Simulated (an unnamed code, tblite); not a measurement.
Series AlX3: gap (eV) at several levels, gas phase, relaxed structures; the unnamed code, xTB through tblite. Core potentials for I in the def2 sets, no spin–orbit coupling. The structures are stationary points that may keep the symmetry of their start.

```csv
species,state,geometry,GFN1-xTB,GFN2-xTB,PBE-D4/def2-SVP,PBE-D4/def2-TZVP,r2SCAN-D4/def2-TZVP
AlH3,singlet,PBE0-D4/def2-TZVP,6.62,5.19,4.75,4.77,5.49
AlCl3,singlet,PBE-D4/def2-TZVP,5.04,4.27,5.75,5.72,6.53
AlI3,singlet,r2SCAN-D4/def2-SVP,4.42,4.32,3.89,3.90,4.51
AlF3,singlet,PBE-D4/def2-TZVP,4.74,5.40,6.92,7.10,8.12
Al(OH)3 (AlO3H3),singlet,PBE-D4/def2-TZVP,6.62,5.74,5.70,5.87,6.79
Al(CN)3 (AlC3N3),singlet,PBE-D4/def2-SVP,4.70,3.43,4.42,4.48,5.02
Al(NCS)3 (AlC3S3N3),singlet,B3LYP-D4/def2-SVP,3.30,3.19,3.44,3.44,3.91
Al(NH2)3 (AlN3H6),singlet,r2SCAN-D4/def2-SVP,4.78,4.29,4.74,4.75,5.63
Al(NCO)3 (AlC3N3O3),singlet,PBE0-D4/def2-SVP,4.78,4.65,5.01,5.07,5.70
AlMe3 (C3H9Al),singlet,PBE-D4/def2-SVP,5.40,4.70,5.08,5.10,5.72
Al(OMe)3 (C3H9AlO3),singlet,PBE0-D4/def2-SVP,5.03,4.43,5.24,5.23,6.01
Al(CH2SiH3)3 (C3H15AlSi3),singlet,PBE0-D4/def2-SVP,4.83,4.09,4.83,4.81,5.32
Al(NMe2)3 (C6H18AlN3),singlet,r2SCAN-D4/def2-SVP,3.29,2.98,4.26,4.12,4.72
```

Q: Estimate the column for PBE0-D4/def2-SVP.

A: AlH3 6.83; AlCl3 8.04; AlI3 5.76; AlF3 9.99; Al(OH)3 (AlO3H3) 8.37; Al(CN)3 (AlC3N3) 6.70; Al(NCS)3 (AlC3S3N3) 5.27; Al(NH2)3 (AlN3H6) 7.07; Al(NCO)3 (AlC3N3O3) 7.23; AlMe3 (C3H9Al) 7.17; Al(OMe)3 (C3H9AlO3) 7.74; Al(CH2SiH3)3 (C3H15AlSi3) 6.82; Al(NMe2)3 (C6H18AlN3) 6.41.

Over the 13 species that have every level, the mean is 4.89 at GFN1-xTB, 4.36 at GFN2-xTB, 4.92 at PBE-D4/def2-SVP, 4.95 at PBE-D4/def2-TZVP, 5.65 at r2SCAN-D4/def2-TZVP, 7.19 at PBE0-D4/def2-SVP. Orbital gaps grow with the share of exact exchange and aren't one observable across functionals.

Timing: PBE0-D4/def2-SVP relaxation in the unnamed code (3 runs, 10 to 22 atoms), 10 to 45 s each on 2 to 4 threads. The times give a sense of scale. The hosts were shared, and the unnamed code was a development build.
